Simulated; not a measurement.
Reactions of ClH2InSe, SMILES `[Cl][InH][SeH]`.

Gas-phase electronic energies from the program, PBE0-D4/def2-TZVP geometries. CCSD(T)/CBS adds triple-zeta CCSD(T) − MP2 to the extrapolated MP2 energy (def2 sets, frozen cores). This one scheme is used for every species. Elements past krypton have def2 core potentials. For Ge, In, Se outer-core shells are correlated without core-valence functions, which leaves a few kJ/mol of doubt a bond. Scalar relativity is left out up to krypton. Each species was taken in one conformer, which may not be the lowest.

```json
{"reaction": "`[Cl][InH][SeH]` + `CC(C)N` → `CC(C)[NH][InH][Cl]` + H₂Se", "MP2/CBS(def2) (kcal/mol)": "21.9", "HF/CBS(def2) (kcal/mol)": "27.8", "CCSD(T)/CBS(def2) (kcal/mol)": "21.7"}
{"reaction": "`[Cl][InH][SeH]` + `C#CN` → `NC#C[SeH]` + `[Cl][InH2]`", "MP2/CBS(def2) (kcal/mol)": "38.1", "HF/CBS(def2) (kcal/mol)": "37.3", "CCSD(T)/CBS(def2) (kcal/mol)": "37.4"}
{"reaction": "`[Cl][InH][SeH]` + `OPO` → `OP(O)[SeH]` + `[Cl][InH2]`", "MP2/CBS(def2) (kcal/mol)": "22.0", "HF/CBS(def2) (kcal/mol)": "24.7", "CCSD(T)/CBS(def2) (kcal/mol)": "21.5"}
{"reaction": "`[Cl][InH][SeH]` + H–F → `[F][InH][Cl]` + H₂Se", "MP2/CBS(def2) (kcal/mol)": "15.7", "HF/CBS(def2) (kcal/mol)": "10.4", "CCSD(T)/CBS(def2) (kcal/mol)": "13.7"}
{"reaction": "`[Cl][InH][SeH]` + `C=[C]([AlH2])[GeH3]` → `[AlH2][InH][Cl]` + `C=[C]([GeH3])[SeH]`", "MP2/CBS(def2) (kcal/mol)": "26.9", "HF/CBS(def2) (kcal/mol)": "29.8", "CCSD(T)/CBS(def2) (kcal/mol)": "26.2"}
{"reaction": "`[Cl][InH][SeH]` + `C[SeH]` → `C[Se][InH][Cl]` + H₂Se", "MP2/CBS(def2) (kcal/mol)": "-0.6", "HF/CBS(def2) (kcal/mol)": "2.0", "CCSD(T)/CBS(def2) (kcal/mol)": "-0.4"}
{"reaction": "`[Cl][InH][SeH]` + `COB(N)F` → `NB(F)[SeH]` + `C[O][InH][Cl]`", "MP2/CBS(def2) (kcal/mol)": "36.0", "HF/CBS(def2) (kcal/mol)": "44.0", "CCSD(T)/CBS(def2) (kcal/mol)": "36.3"}
{"reaction": "`[Cl][InH][SeH]` + `NC1C[SiH2]1` → `[SeH]C1C[SiH2]1` + `[NH2][InH][Cl]`", "MP2/CBS(def2) (kcal/mol)": "12.8", "HF/CBS(def2) (kcal/mol)": "18.7", "CCSD(T)/CBS(def2) (kcal/mol)": "14.1"}
{"reaction": "`[Cl][InH][SeH]` + `CCN(C)C` → `[CH3][In]([Cl])[SeH]` + ethylmethylamine", "MP2/CBS(def2) (kcal/mol)": "-14.8", "HF/CBS(def2) (kcal/mol)": "-12.3", "CCSD(T)/CBS(def2) (kcal/mol)": "-13.5"}
{"reaction": "`[Cl][InH][SeH]` + `S[SiH2][GeH3]` → `[Cl][InH][GeH3]` + `S[SiH2][SeH]`", "MP2/CBS(def2) (kcal/mol)": "1.6", "HF/CBS(def2) (kcal/mol)": "3.4", "CCSD(T)/CBS(def2) (kcal/mol)": "2.6"}
```

Largest T1 diagnostic: 0.016, for `C[O][InH][Cl]`.

Wall times of runs on species here (2 to 16 atoms): PBE0-D4/def2-TZVP relaxation (28 runs), 0.76 to 98 s each on 2 to 4 threads, plus one NVIDIA H100 GPU for 3 of the runs; PBE0-D4/def2-TZVP vibrational analysis (23 runs), 1.2 s to 4.4 min each on 2 to 4 threads, plus one NVIDIA H100 GPU for one of the runs. They ran on various AMD EPYC, Arm Neoverse and Intel Xeon processors (where recorded). Some hosts and some GPUs were shared, and the program was a development build.
